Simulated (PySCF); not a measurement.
Isomers of C5H11OS (doublet state), one GFN2-xTB conformer each. Single-point energies are computed at B3LYP/pcH-1 (PySCF, gas phase, no added dispersion term), electronic only. GFN2-xTB treats the open shell by occupation alone, and not every SCF solution was tested for stability.

| SMILES | GFN2-xTB relative energy (kJ/mol) |
| --- | --- |
| CC(C)([CH]S)CO | 20.0 |
| [CH2]SC(C)(C)OC | 31.8 |
| CCCO[C](C)S | 0.0 |
| COC[CH]CCS | 77.2 |
| CO[CH]CCCS | 49.0 |
| [CH2]OC(C)(C)SC | 49.1 |

Conformers: `[CH3:1][C:2]([CH3:3])([CH:4][SH:5])[CH2:6][OH:7]` (doublet state) with C1–C2–C4–S5 -166°, C2–C4–S5–H -178°, C1–C2–C6–O7 60°, C2–C6–O7–H 59°; `[CH2:1][S:2][C:3]([CH3:4])([CH3:5])[O:6][CH3:7]` (doublet state) with H–C1–S2–C3 -175° and 32°, C1–S2–C3–C4 64°, S2–C3–O6–C7 -68°; `[CH3:1][CH2:2][CH2:3][O:4][C:5]([CH3:6])[SH:7]` (doublet state) with C1–C2–C3–O4 -178°, C2–C3–O4–C5 180°, C3–O4–C5–C6 178°, O4–C5–S7–H -66°; `[CH3:1][O:2][CH2:3][CH:4][CH2:5][CH2:6][SH:7]` (doublet state) with C1–O2–C3–C4 -74°, O2–C3–C4–C5 -45°, C3–C4–C5–C6 127°, C4–C5–C6–S7 177°, C5–C6–S7–H 60°; `[CH3:1][O:2][CH:3][CH2:4][CH2:5][CH2:6][SH:7]` (doublet state) with C1–O2–C3–C4 -175°, O2–C3–C4–C5 91°, C3–C4–C5–C6 -66°, C4–C5–C6–S7 175°, C5–C6–S7–H 60°; `[CH2:1][O:2][C:3]([CH3:4])([CH3:5])[S:6][CH3:7]` (doublet state) with H–C1–O2–C3 172° and 19°, C1–O2–C3–C4 55°, O2–C3–S6–C7 -55°.

**Question.** What does B3LYP/pcH-1 give for the same structures?

**Answer.** 
```csv
SMILES,B3LYP/pcH-1 E (Eh),B3LYP/pcH-1 (kJ/mol),GFN2-xTB (kJ/mol),point group
CC(C)([CH]S)CO,-670.54301,0.0,20.0,C1
CCCO[C](C)S,-670.54205,2.5,0.0,C1
[CH2]SC(C)(C)OC,-670.53377,24.3,31.8,C1
[CH2]OC(C)(C)SC,-670.53081,32.0,49.1,C1
CO[CH]CCCS,-670.53025,33.5,49.0,C1
COC[CH]CCS,-670.52135,56.9,77.2,C1
```

GFN2-xTB puts CCCO[C](C)S lowest instead; measured from each level's own lowest isomer, the values differ by up to 20.3 kJ/mol (COC[CH]CCS: 77.2 against 56.9). As drawn, the lowest has an O–H bond and a quaternary carbon, which the highest lacks. Neighbours under 21 kJ/mol apart (CC(C)([CH]S)CO and CCCO[C](C)S; [CH2]SC(C)(C)OC and [CH2]OC(C)(C)SC; [CH2]OC(C)(C)SC and CO[CH]CCCS) can change places with a better method, another conformer or zero-point energy.

Run times: 6 timed runs behind this (inputs of 18 atoms) took 86 s to 1.8 min of wall time each (median 1.7 min), on one thread of Arm Neoverse V1 or Arm Neoverse V2. The hosts were shared, so the times are rough.
